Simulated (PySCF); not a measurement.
ZnF2, SMILES [F][Zn][F]. Heavy atoms are numbered as in [Zn:1]([F:2])[F:3].

Coordinates come from a B3LYP-D3(BJ)/def2-TZVP optimisation. The isomer is the one that the SMILES or the coordinates give; other isomers of the formula were not compared.

Level of theory: M06-2X/def2-TZVPD (PySCF).

ESP charges are fitted to the potential on shells at 1.4 to 2.0 van der Waals radii. Atomic charges (e), one atom of each kind:

| atom | IAO | ESP fit | meta-Löwdin |
|---|---|---|---|
| Zn1 | 1.59 | 1.11 | 1.54 |
| F2 | -0.80 | -0.56 | -0.77 |
